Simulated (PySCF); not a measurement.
Someone meant to run PySCF with HF/6-31G, IEF-PCM(water) on CHAlFNO$_{2}$, singlet, geometry from GFN2-xTB (such geometries of metal compounds can be far from the true shape).

Here is a job for PySCF.
```python
from pyscf import gto, scf, solvent

mol = gto.Mole()
mol.atom = '''
    Al   -0.02730060   -0.83826143    0.39221158
    F    -1.48632784   -1.55279456    0.15282144
    N     0.19648910    0.78527448   -0.29912443
    C     0.11475895    1.84469120   -0.84125715
    O     0.07862349    2.87773679   -1.35248887
    O     1.13710647   -1.60871957    1.22800852
    H     1.94204128   -1.84465675    1.66311314
'''
mol.basis = '6-31g'
mol.verbose = 4
mol.build()

mf = scf.RHF(mol)
mf.PCM()
mf.kernel()
```

Output, abridged:

```
PySCF version 2.14.0

[INPUT] verbose = 4
[INPUT] num. atoms = 7
[INPUT] num. electrons = 52
[INPUT] charge = 0
[INPUT] spin (= nelec alpha-beta = 2S) = 0
[INPUT] symmetry False subgroup None
[INPUT] Mole.unit = angstrom
[INPUT] Symbol           X                Y                Z      unit          X                Y                Z       unit  Magmom
[INPUT]  1 Al    -0.027300600000  -0.838261430000   0.392211580000 AA   -0.051590657036  -1.584084523486   0.741172469083 Bohr   0.0
[INPUT]  2 F     -1.486327840000  -1.552794560000   0.152821440000 AA   -2.808752548916  -2.934356446115   0.288790667562 Bohr   0.0
[INPUT]  3 N      0.196489100000   0.785274480000  -0.299124430000 AA    0.371310585462   1.483953699810  -0.565263249867 Bohr   0.0
[INPUT]  4 C      0.114758950000   1.844691200000  -0.841257150000 AA    0.216862985843   3.485961152395  -1.589745613832 Bohr   0.0
[INPUT]  5 O      0.078623490000   2.877736790000  -1.352488870000 AA    0.148576863057   5.438134391685  -2.555833550822 Bohr   0.0
[INPUT]  6 O      1.137106470000  -1.608719570000   1.228008520000 AA    2.148819802771  -3.040039398528   2.320599781432 Bohr   0.0
[INPUT]  7 H      1.942041280000  -1.844656750000   1.663113140000 AA    3.669926141800  -3.485896051330   3.142828348765 Bohr   0.0

nuclear repulsion = 252.446837667626
number of shells = 34
number of NR pGTOs = 160
number of NR cGTOs = 60
basis = 6-31g
ecp = {}

******** <class 'pyscf.scf.hf.RHF'> ********
method = RHF
initial guess = minao
damping factor = 0
level_shift factor = 0
DIIS = <class 'pyscf.scf.diis.CDIIS'>
diis_start_cycle = 1
diis_space = 8
diis_damp = 0
SCF conv_tol = 1e-09
SCF conv_tol_grad = None
SCF max_cycles = 50
direct_scf = True
direct_scf_tol = 1e-13
Set gradient conv threshold to 3.16228e-05
Initial guess from minao.
init E= -584.880895721427
  HOMO = -0.356344878515435  LUMO = -0.0334319373800436  gap/eV = 8.78691
cycle= 1 E= -583.844592720943  delta_E= 1.04  |g|= 0.889  |ddm|=  2.9
  HOMO = -0.437756374794678  LUMO = 0.0782252054049088  gap/eV = 14.04057
cycle= 2 E= -583.944208661832  delta_E= -0.0996  |g|= 0.61  |ddm|=  1.1
  HOMO = -0.456000863295237  LUMO = 0.0821622105024322  gap/eV = 14.64416
cycle= 3 E= -584.010119495705  delta_E= -0.0659  |g|= 0.0846  |ddm|= 0.433
  HOMO = -0.452123624861219  LUMO = 0.0798332115939879  gap/eV = 14.47528
cycle= 4 E= -584.011581536765  delta_E= -0.00146  |g|= 0.0383  |ddm|= 0.0969
  HOMO = -0.448926567880182  LUMO = 0.0830542950658515  gap/eV = 14.47594
cycle= 5 E= -584.011921559201  delta_E= -0.00034  |g|= 0.00485  |ddm|= 0.038
  HOMO = -0.450465282380942  LUMO = 0.0826964511795665  gap/eV = 14.50807
cycle= 6 E= -584.011930275923  delta_E= -8.72e-06  |g|= 0.00137  |ddm|= 0.00659
  HOMO = -0.450143951663354  LUMO = 0.0825619380791469  gap/eV = 14.49567
cycle= 7 E= -584.011931396298  delta_E= -1.12e-06  |g|= 0.000439  |ddm|= 0.00286
  HOMO = -0.45015204129463  LUMO = 0.0825568939419807  gap/eV = 14.49575
cycle= 8 E= -584.011931500628  delta_E= -1.04e-07  |g|= 0.000195  |ddm|= 0.000757
  HOMO = -0.450145345534792  LUMO = 0.0825683149018688  gap/eV = 14.49588
cycle= 9 E= -584.01193152748  delta_E= -2.69e-08  |g|= 7.79e-05  |ddm|= 0.000351
  HOMO = -0.450145707499213  LUMO = 0.0825700088099541  gap/eV = 14.49593
cycle= 10 E= -584.011931536237  delta_E= -8.76e-09  |g|= 2.77e-05  |ddm|= 0.00026
  HOMO = -0.450147572321166  LUMO = 0.0825689123282229  gap/eV = 14.49595
cycle= 11 E= -584.011931537406  delta_E= -1.17e-09  |g|= 6.51e-06  |ddm|= 0.000109
  HOMO = -0.450147576181434  LUMO = 0.0825690720447643  gap/eV = 14.49596
cycle= 12 E= -584.011931537454  delta_E= -4.8e-11  |g|= 3.51e-06  |ddm|= 2e-05
  HOMO = -0.450147539661564  LUMO = 0.0825689923014328  gap/eV = 14.49596
Extra cycle  E= -584.011931537456  delta_E= -1.93e-12  |g|= 2.35e-06  |ddm|= 5.32e-06
converged SCF energy = -584.011931537456
```

Question: What went wrong, and how is it mended?

Answer: mf.PCM() returns a new object, which wasn't kept. The run ends without an error, but with the wrong result: -584.01193 Eh against -584.03412 Eh for the correct input (13.93 kcal/mol). Mend: mf = mf.PCM().
```diff
 mf = scf.RHF(mol)
-mf.PCM()
+mf = mf.PCM()
+mf.with_solvent.method = 'IEF-PCM'
+mf.with_solvent.eps = 78.3553
 mf.kernel()
```
